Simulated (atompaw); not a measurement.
**Building the PAW (atompaw) potential for Al (PBEsol, non-relativistic).**

The input file (atompaw 4.2.0.5):

```
Al 13
GGA-PBESOL loggrid 1500 logderivrange -3 5 201
3 3 0 0 0 0
3 0 1.5
3 1 1.5
0 0 0
c
c
v
c
v
1
2.30 1.90 1.85 2.30
y
-0.25
n
y
0.1
n
custom rrkj vanderbiltortho besselshape
2 0 ultrasoft
2.30
2.30
2.30
2.30
PWSCFOUT
UPFDX 0.0125d0 UPFXMIN -7.d0 UPFZMESH 13.d0
END
```

Command:

```bash
atompaw < Al.input > Al.log
```

The program printed (summary file):

```
Completed calculations for Al (AE)

 Exchange-correlation type: GGA, Perdew-Burke-Ernzerhof modified (PBEsol)

 Radial integration grid is logarithmic
 r0 =   6.0512684E-04 h =   7.8666489E-03   n =      1500 rmax =   8.0000000E+01

 Non-relativistic calculation

 AEatom converged in  31 iterations
   nz     =  13.00
   delta  =       1.748131509075E-17

 All Electron Orbital energies:
  n  l      occupancy      energy
  1  0      2.0000000E+00 -1.1064007E+02
  2  0      2.0000000E+00 -7.9618539E+00
  3  0      1.5000000E+00 -5.9634544E-01
  2  1      6.0000000E+00 -5.1815790E+00
  3  1      1.5000000E+00 -2.2236978E-01

 Total energy
   Total                    :     -483.29195215669159

 ---
 Completed calculations for Al (SC)

 Exchange-correlation type: GGA, Perdew-Burke-Ernzerhof modified (PBEsol)

 Radial integration grid is logarithmic
 r0 =   6.0512684E-04 h =   7.8666489E-03   n =      1500 rmax =   8.0000000E+01

 Non-relativistic calculation

 SCatom converged in   1 iterations
   nz     =  13.00
   delta  =       2.637124491899E-18

 Valence Electron Orbital energies:
  n  l      occupancy      energy
   3  0      1.5000000E+00 -5.9634544E-01
   3  1      1.5000000E+00 -2.2236978E-01

 Total energy
   Total                    :     -483.29195215658979
   Valence                  :      -37.95291450023840

 PAW parameters:
       lmax =            1
         rc =    2.3023095083796785
        irc =         1049
   rc_shape =    1.9060986506117872
    rc_vloc =    1.8616273671896579
    rc_core =    2.3023095083796785
   Vloc: Non norm-conserving form with l= 2;e=   0.0000E+00
   Projector type: RRKJ pseudization + Vanderbilt ortho.
   Bessel compensation charge shape zeroed at   1.9061E+00

 Number of basis functions     4
 No.   n  nodes  l      Energy         Cp coeff         Occ
  1    3    2    0   -0.5963454E+00  0.8135304E+03  0.1500000E+01
  2  999    3    0   -0.2500000E+00  0.2216124E+03  0.0000000E+00
  3    3    1    1   -0.2223698E+00  0.2979886E+04  0.1500000E+01
  4  999    2    1    0.1000000E+00  0.6512080E+03  0.0000000E+00

 Eigenvalues of overlap operator (in the basis of projectors):
    1        2.68586822E-01
    2        7.43927764E-01
    3        8.24334629E+02
    4        3.56061654E+03

 Orbital leakage outside PAW augmentation regions
   orb  is_core?  %out_of_sphere
   1 0    T           0.00
   2 0    T           0.01
   3 0    F          53.66
   2 1    T           0.05
   3 1    F          75.24

 Summary of PAW energies
   Total valence energy     :    -37.95291454147948
   Smooth energy            :      4.68668211081303
   One center               :    -42.63959665229251
   Smooth kinetic           :      1.42546629295457
   Vloc energy              :     -0.32045225154375
   Smooth exch-corr         :     -1.36097177980155
   One-center xc            :    -34.35859956037520

  Detected negative values for pseudo core + nhat
    which may cause trouble
  Please try reducing rc_core and or adjusting compensation charge shape
```

The run took about 0.23 s on one core of a shared server CPU.
